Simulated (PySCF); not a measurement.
## Static response to an electric field

Species: C₅H₅F₃O.
Cartesian coordinates in Å at the GFN2-xTB level; atoms count from 1:
```
atom  x, y, z in Å
O1     3.120    1.390   -1.666
C2     2.494    0.838   -0.857
C3     1.818    0.230    0.063
C4     0.369    0.499    0.371
C5    -0.510   -0.681   -0.052
F6    -0.210   -1.793    0.701
C7    -2.007   -0.388    0.118
F8    -2.447    0.339   -0.935
F9    -2.257    0.351    1.220
H10    2.300   -0.557    0.620
H11    0.244    0.652    1.446
H12    0.023    1.388   -0.156
H13   -0.334   -0.958   -1.100
H14   -2.605   -1.310    0.181
```

Level: B3LYP/def2-SVPD (PySCF), static field, nuclei fixed, core orbitals frozen in the response. The polarisability tensor in these axes (au):

```
x    75.14   8.96 -10.85
y     8.96  59.54  -7.55
z   -10.85  -7.55  63.43
```

Problem. Give the principal values, the mean and the anisotropy Δα = √{½[(α1 − α2)² + (α2 − α3)² + (α1 − α3)²]}.

Solution. Principal values 53.66, 57.87 and 86.58 au; mean 66.04 au = 9.79 Å³ = 10.89 × 10⁻⁴⁰ C²·m²/J; Δα = 31.04 au (47 % of the mean).

Problem. What is the dipole moment, and where does it point?

Solution. (-0.25, -0.96, 0.31) D, 1.04 D in size, pointing from the negative to the positive side. Measured along this direction, the outermost atoms are O1 at the negative end and F6 and H14 at the positive end.

Problem. Rayleigh depolarisation ratio (linearly polarised light, static tensor)?

Solution. ρ = 3Δα²/(45ᾱ² + 4Δα²) = 2889.5/(196243 + 3852.7) = 0.0144.

Problem. Orientational against electronic polarisability at 500 K (dilute gas, rigid molecules)?

Solution. In Gaussian units μ²/3kT = 5.18 Å³ against 9.79 Å³, a ratio of 0.53; the Debye molar polarisation (4π/3)N_A(α + μ²/3kT) is 37.8 cm³/mol, leaving out the vibrational part.

Problem. Find the Langevin capture rate constant for H3+ (3.023 u) meeting this molecule (138.029 u), k = 2.342 × 10⁻⁹ cm³/s × √(α in Å³ / reduced mass in u).

Solution. The reduced mass is 2.96 u, so k = 4.26 × 10⁻⁹ cm³/s. The formula leaves out the permanent dipole, which adds to the capture rate.

Problem. What would n − 1 = 2πNα be for an ideal gas of these molecules at 500 K and 1 atm, electronic part alone?

Solution. N = p/kT = 1.4678 × 10¹⁹ cm⁻³, so n − 1 = 2π × N × 9.79 × 10⁻²⁴ cm³ = 902 × 10⁻⁶ at long wavelengths, for an ideal gas.

Isolated species at its GFN2-xTB geometry (one conformer only).

Time and hardware: the TDDFT B3LYP/def2-SVPD run behind this (14 atoms in its input) needed 86 s (wall time) on one thread of Arm Neoverse N1, with a peak memory of 0.92 GiB. The host was shared, so the time is rough.
